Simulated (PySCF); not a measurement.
bifluoride (F₂H), SMILES F.[F-] (of its parts, which are bonded in the computed structure), charge -1, multiplicity 1. Atoms are numbered in the order given.

```xyz
3

F      0.0000     0.0000    -1.1602
H      0.0000     0.0000     0.0000
F      0.0000     0.0000     1.1602
```
Charge -1, spin multiplicity 1.

Geometry: PBE-D3(BJ)/def2-TZVPD.

These are PySCF with M06-2X/def2-TZVPD values and carry that method's errors.

Mulliken values depend strongly on the basis, most of all with diffuse functions as here. ESP charges are fitted to the potential on shells at 1.4 to 2.0 van der Waals radii. Atomic charges (e):

```csv
atom,ESP fit,IAO,Mulliken,meta-Löwdin
F1,-0.72,-0.71,-0.74,-0.71
H2,0.44,0.42,0.49,0.42
F3,-0.72,-0.71,-0.74,-0.71
```
